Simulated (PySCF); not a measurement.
C2H3O2, charge -1, singlet, at a GFN2-xTB geometry (a state made from the parent by changing its charge); PySCF with CCSD(T)/def2-SV(P).

The PySCF input:
```python
from pyscf import gto, scf, cc

mol = gto.Mole()
mol.atom = '''
    C    -1.34062645   -0.25966587   -0.01125242
    C     0.21626183    0.03938918   -0.00046918
    O     0.95675427   -0.95319656   -0.04878472
    O     0.52496979    1.23833985    0.06043305
    H    -1.75985557    0.00983710    0.95822432
    H    -1.52384791   -1.31573598   -0.20416257
    H    -1.82390135    0.34641276   -0.77691885
'''
mol.basis = 'def2-sv(p)'
mol.charge = -1
mol.verbose = 4
mol.build()

mf = scf.RHF(mol)
mf.kernel()

mycc = cc.CCSD(mf)
mycc.kernel()
et = mycc.ccsd_t()
print('E(CCSD(T)) = %.10f' % (mycc.e_tot + et))
```

Task: What does PySCF print? Leave out banner, timings and long lists.

Result: 
```
PySCF version 2.14.0

[INPUT] verbose = 4
[INPUT] num. atoms = 7
[INPUT] num. electrons = 32
[INPUT] charge = -1
[INPUT] spin (= nelec alpha-beta = 2S) = 0
[INPUT] symmetry False subgroup None
[INPUT] Mole.unit = angstrom
[INPUT] Symbol           X                Y                Z      unit          X                Y                Z       unit  Magmom
[...]
nuclear repulsion = 112.140766671566
number of shells = 30
number of NR pGTOs = 108
number of NR cGTOs = 62
basis = def2-sv(p)
ecp = {}

******** <class 'pyscf.scf.hf.RHF'> ********
method = RHF
initial guess = minao
damping factor = 0
level_shift factor = 0
DIIS = <class 'pyscf.scf.diis.CDIIS'>
diis_start_cycle = 1
diis_space = 8
diis_damp = 0
SCF conv_tol = 1e-09
SCF conv_tol_grad = None
SCF max_cycles = 50
direct_scf = True
direct_scf_tol = 1e-13
Set gradient conv threshold to 3.16228e-05
Initial guess from minao.
init E= -227.434850433141
[...]
cycle= 1 E= -226.874731204535  delta_E= 0.56  |g|= 0.911  |ddm|=  2.6
[...]
cycle= 2 E= -226.976327520669  delta_E= -0.102  |g|= 0.606  |ddm|= 1.24
[...]
cycle= 3 E= -227.04124650778  delta_E= -0.0649  |g|= 0.048  |ddm|= 0.492
[...]
cycle= 4 E= -227.042172730996  delta_E= -0.000926  |g|= 0.0115  |ddm|= 0.082
[...]
cycle= 5 E= -227.042226307775  delta_E= -5.36e-05  |g|= 0.00349  |ddm|= 0.0195
[...]
cycle= 6 E= -227.042232930352  delta_E= -6.62e-06  |g|= 0.00121  |ddm|= 0.011
[...]
cycle= 7 E= -227.042233688755  delta_E= -7.58e-07  |g|= 0.000542  |ddm|= 0.00339
[...]
cycle= 8 E= -227.042233783112  delta_E= -9.44e-08  |g|= 0.000163  |ddm|= 0.000758
[...]
cycle= 9 E= -227.042233795263  delta_E= -1.22e-08  |g|= 3.16e-05  |ddm|= 0.000324
[...]
cycle= 10 E= -227.042233795754  delta_E= -4.91e-10  |g|= 1.12e-05  |ddm|= 5.55e-05
[...]
Extra cycle  E= -227.042233795804  delta_E= -5.05e-11  |g|= 4.72e-06  |ddm|= 1.97e-05
converged SCF energy = -227.042233795804

******** <class 'pyscf.cc.ccsd.CCSD'> ********
CC2 = 0
CCSD nocc = 16, nmo = 62
max_cycle = 50
direct = 0
conv_tol = 1e-07
conv_tol_normt = 1e-05
diis_space = 6
diis_start_cycle = 0
diis_start_energy_diff = 1e+09
Init t2, MP2 energy = -227.666382876161  E_corr(MP2) -0.624149080357028
Init E_corr(CCSD) = -0.624149080366131
cycle = 1  E_corr(CCSD) = -0.621085974882076  dE = 0.00306310548  norm(t1,t2) = 0.0749672
cycle = 2  E_corr(CCSD) = -0.640497126244266  dE = -0.0194111514  norm(t1,t2) = 0.0242815
cycle = 3  E_corr(CCSD) = -0.64011041581081  dE = 0.000386710433  norm(t1,t2) = 0.0137784
cycle = 4  E_corr(CCSD) = -0.643031202621089  dE = -0.00292078681  norm(t1,t2) = 0.00541427
cycle = 5  E_corr(CCSD) = -0.643032879193679  dE = -1.67657259e-06  norm(t1,t2) = 0.00114649
cycle = 6  E_corr(CCSD) = -0.642905394332339  dE = 0.000127484861  norm(t1,t2) = 0.000469649
cycle = 7  E_corr(CCSD) = -0.642881454865782  dE = 2.39394666e-05  norm(t1,t2) = 0.000113308
cycle = 8  E_corr(CCSD) = -0.642887357256639  dE = -5.90239086e-06  norm(t1,t2) = 4.31164e-05
cycle = 9  E_corr(CCSD) = -0.642888677232566  dE = -1.31997593e-06  norm(t1,t2) = 1.77598e-05
cycle = 10  E_corr(CCSD) = -0.642888257902415  dE = 4.19330151e-07  norm(t1,t2) = 4.94837e-06
cycle = 11  E_corr(CCSD) = -0.642888213712551  dE = 4.41898638e-08  norm(t1,t2) = 1.83405e-06
CCSD converged
E(CCSD) = -227.685122009517  E_corr = -0.6428882137125511
CCSD(T) correction = -0.0191849443345334
E(CCSD(T)) = -227.7043069539
```
